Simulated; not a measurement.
The numbers below are computed, except where a source is named.
Species: the bromine ion Br3+. Configuration: [Ar] 3d10 4s2 4p2. Code: a radial shooting solver on a logarithmic mesh with Libxc functionals. Model: scalar-relativistic Kohn-Sham, Wu-Cohen GGA, spin-polarised, spherical densities, point nucleus; open shells are filled with parallel spins first.

Radial electron density D(r) = 4 pi r^2 rho(r):

r (bohr),D(r) (e/bohr),spin D(r)
0.006127,10.24,-0.000202
0.007019,12.51,-0.000214
0.007978,14.99,-0.000206
0.009067,17.79,-0.000165
0.01039,21.11,-0.0000572
0.01181,24.49,0.000142
0.01353,28.27,0.000522
0.01537,31.87,0.00112
0.01761,35.52,0.00216
0.02002,38.59,0.00367
0.02293,41.20,0.00611
0.02607,42.80,0.00950
0.02986,43.41,0.0147
0.03394,42.93,0.0214
0.03889,41.42,0.0310
0.0442,39.42,0.0428
0.05023,37.37,0.0571
0.05755,35.86,0.0747
0.06541,35.70,0.0924
0.07494,37.30,0.110
0.08517,40.43,0.122
0.09758,44.80,0.126
0.1109,48.77,0.117
0.1271,51.35,0.0933
0.1444,51.11,0.0589
0.1654,47.62,0.0185
0.188,41.98,-0.00976
0.2137,35.65,-0.0132
0.2448,30.30,0.0230
0.2783,28.10,0.0946
0.3188,29.04,0.192
0.3624,31.81,0.269
0.4151,34.47,0.296
0.4718,34.80,0.249
0.5406,31.91,0.138
0.6144,26.65,0.0289
0.7039,19.90,-0.0139
0.8,13.99,0.0767
0.9166,9.250,0.333
1.042,6.467,0.686
1.184,4.957,1.06
1.356,4.099,1.37
1.542,3.471,1.47
1.766,2.720,1.35
2.007,1.935,1.07
2.3,1.162,0.707
2.614,0.6143,0.402
2.995,0.2610,0.183
3.404,0.09764,0.0733
3.9,0.02760,0.0221
4.432,0.006627,0.00560
5.078,0.001095,0.000971
5.771,0.0001492,0.000137

D(r) has 3 maxima, at r = 0.0299, 0.134, 0.450 bohr, and minima at 0.0623, 0.285 bohr, inside which lie 2.07, 11.01 electrons.

Timing: the calculation behind this took 0.23 s (wall time) on one thread (processor not recorded).
